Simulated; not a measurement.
Program: an electronic-structure code.

The input (input.yaml):

```yaml
crystal:
  periodic: [false, false, false]
  atoms:
    - { symbol: Ga, position_ang: [-0.178071, 0.22521, 0.142406] }
    - { symbol: H, position_ang: [-0.310453, 1.175248, 1.37179] }
    - { symbol: Cl, position_ang: [1.928847, -0.230588, -0.405247] }
    - { symbol: H, position_ang: [-1.211698, -0.206887, -0.942246] }
    - { symbol: Cl, position_ang: [-0.034571, -2.224579, 1.576499] }
    - { symbol: H, position_ang: [-0.028071, 0.32521, 0.142406] }
basis:
  gaussian: { orbitals: def2-SVP }
hamiltonian:
  xc: b3lyp
neb:
  order_check: false
  images: 7
  f_tol: 0.05
  max_iterations: 8
  max_displacement: 0.02
  optimiser: lbfgs
  final_atoms:
    - { symbol: Ga, position_ang: [0.09968599, -0.88789624, -0.39957535] }
    - { symbol: H, position_ang: [0.21226335, 0.6879935, 2.02304229] }
    - { symbol: Cl, position_ang: [2.03744045, -0.22697823, -1.06950623] }
    - { symbol: H, position_ang: [-1.19065464, -0.08366025, -0.69954622] }
    - { symbol: Cl, position_ang: [0.05680858, -2.78151821, 0.63118867] }
    - { symbol: H, position_ang: [0.11735627, -0.02004158, 2.28839684] }
  initial_path: idpp
```

Launched with:

```bash
$ dft run input.yaml --threads 2 --pin off --max-ram 3072MiB --backend cpu --events-out ev --progress --plain --runs-dir out
```

Is this a sound run?

The last atom was typed 0.18 Å from the first. The program accepted the input, but its numbers aren't properties of this system. The run ended unconverged.

```
WARN: NEB end point (image 0): max|allowed force component| = 7.389e3 eV/Å (the criterion of neb.relax_end_points is 1.000e-2). That is over neb.f_tol: it is no minimum, so the barrier can be far off. Relax it first
NEB end point (image 8): max|allowed force component| = 1.683e-2 eV/Å (the criterion of neb.relax_end_points is 1.000e-2)
NEB iter   1: max|band force component| = 1.271e2 eV/Å  barrier→ = 0.0000 eV  barrier← = 847.4762 eV  Δτ_max = 0.0200 Å  (230 SCF iters)
NEB iter   2: max|band force component| = 9.753e1 eV/Å  barrier→ = 0.0000 eV  barrier← = 847.4762 eV  Δτ_max = 0.0200 Å  (156 SCF iters)
NEB iter   3: max|band force component| = 7.993e1 eV/Å  barrier→ = 0.0000 eV  barrier← = 847.4762 eV  Δτ_max = 0.0200 Å  (156 SCF iters)
NEB iter   4: max|band force component| = 6.766e1 eV/Å  barrier→ = 0.0000 eV  barrier← = 847.4762 eV  Δτ_max = 0.0200 Å  (158 SCF iters)
NEB iter   5: max|band force component| = 5.738e1 eV/Å  barrier→ = 0.0000 eV  barrier← = 847.4762 eV  Δτ_max = 0.0200 Å  (160 SCF iters)
NEB iter   6: max|band force component| = 4.779e1 eV/Å  barrier→ = 0.0000 eV  barrier← = 847.4762 eV  Δτ_max = 0.0200 Å  (161 SCF iters)
NEB iter   7: max|band force component| = 3.843e1 eV/Å  barrier→ = 0.0000 eV  barrier← = 847.4762 eV  Δτ_max = 0.0200 Å  (163 SCF iters)
NEB iter   8: max|band force component| = 2.924e1 eV/Å  barrier→ = 0.0000 eV  barrier← = 847.4762 eV  Δτ_max = 0.0200 Å  (169 SCF iters)
Error: NEB band did not converge after 8 iterations: max|band force component| = 2.92e1 eV/Å (threshold 5.0e-2); raise `neb.max_iterations` in a new run, which can start from the last band evaluated (`neb.initial_path`, with `crystal.atoms` and `neb.final_atoms` set to its first and last images), …
```

Run time: the B3LYP/def2-SVP path search behind this (6 atoms in its input) lasted 88 s of wall time on 2 threads of Arm Neoverse V1, with a peak memory of 0.18 GiB. The host was shared with other jobs. The program was a development build.
